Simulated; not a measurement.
Reactions of CH8AlB2N, SMILES `BC[N](B)[AlH2]`.

Program: an electronic-structure code. Geometries: PBE0-D4/def2-TZVP. ΔE: electronic, gas phase. CCSD(T)/CBS adds triple-zeta CCSD(T) − MP2 to the extrapolated MP2 energy (def2 sets, frozen cores). This one scheme is used for every species, atoms too. Functionals use def2-TZVPP. No spin–orbit coupling; open shells (•) take unrestricted orbitals. Spin–orbit coupling would lower the free atoms: a little for Al, B, C. One conformer a species, not always the lowest. Close contacts that the SMILES don't draw, and that count in the energies: H···B 1.32 Å in `CB[BH][AlH][NH2]`.

```csv
reaction,B2PLYP (kJ/mol),PBE-D4 (kJ/mol),ωB97X-V (kJ/mol)
`BC[N](B)[AlH2]` + propane → `BCC(C)C` + `B[NH][AlH2]`,-41,-35,-42
`BC[N](B)[AlH2]` + `OB[SiH3]` → `BC[SiH2]BO` + `B[NH][AlH2]`,-98,-99,-94
`BC[N](B)[AlH2]` → `CB[BH][AlH][NH2]`,16,-27,20
`BC[N](B)[AlH2]` → Al• + 2 B• + C• + 8 H• + N•,4479,4559,4534
```

Give the CCSD(T)/CBS values in the same order. (Best estimate.)

Computed: -45, -100, 3, 4494 kJ/mol.

Largest T1 diagnostic: 0.018, for Al•.

Wall-clock times of runs on species here (8 to 16 atoms): PBE-D4/def2-TZVPP single point (7 runs), 1.6 to 3.7 s each; CCSD(T)/def2-TZVPP single point (7 runs), 15 s to 16 min each. They ran on 2 to 4 threads of Arm Neoverse V1 or Arm Neoverse V2 (where recorded). Some hosts were shared, so the times are rough. The program was a development build.
